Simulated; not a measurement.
The numbers below are computed, except where a source is named.
Q: Ac, 89 electrons, occupied as [Rn] 6d1 7s2 (the NIST ground configuration). Level of theory: Dirac Kohn-Sham, PBE, spin-unpolarised, spherical densities, point nucleus; open shells fill j = l - 1/2 first (a radial shooting solver on a logarithmic mesh with Libxc functionals). Some entries of the table are withheld. Estimate them.

orbital,occ.,eigenvalue (eV),<r> (bohr),<r^2> (bohr^2)
1s1/2,2,-106890.9,0.01432,0.0002867
2s1/2,2,-19710.71,0.05941,0.004250
2p1/2,2,-18981.12,0.04832,0.002950
2p3/2,4,-15729.68,0.05815,0.004120
3s1/2,2,-4913.771,0.1545,0.02749
3p1/2,2,-4583.560,0.1455,0.02479
3p3/2,4,-3841.084,0.1632,0.03097
3d3/2,4,-3313.752,0.1410,0.02335
3d5/2,6,-3160.670,0.1463,0.02500
4s1/2,2,-1220.496,0.3374,0.1287
4p1/2,2,-1073.480,0.3365,0.1290
4p3/2,4,-883.2958,0.3724,0.1575
4d3/2,4,(1),0.3710,0.1587
4d5/2,6,(2),0.3819,0.1680
4f5/2,6,-304.0967,(3),0.1666
4f7/2,8,-295.2227,(4),0.1714
5s1/2,2,-261.3865,0.7148,0.5713
5p1/2,2,-206.1449,0.7480,0.6285
5p3/2,4,-163.5073,0.8281,0.7699
5d3/2,4,-83.1944,0.9450,1.016
5d5/2,6,-77.0254,0.9746,1.081
6s1/2,2,-40.2072,1.603,2.873
6p1/2,2,-24.9420,1.810,3.688
6p3/2,4,-18.2514,2.051,4.743
7s1/2,2,-3.8975,4.357,21.43
6d3/2,1,-2.4049,3.468,14.36
6d5/2,0,-2.0331,3.682,16.24

A: 
(1) 4d3/2 eigenvalue (eV): -647.8405
(2) 4d5/2 eigenvalue (eV): -612.6048
(3) 4f5/2 <r> (bohr): 0.3761
(4) 4f7/2 <r> (bohr): 0.3817

The calculation behind this needed 0.28 s on one thread (processor not recorded).
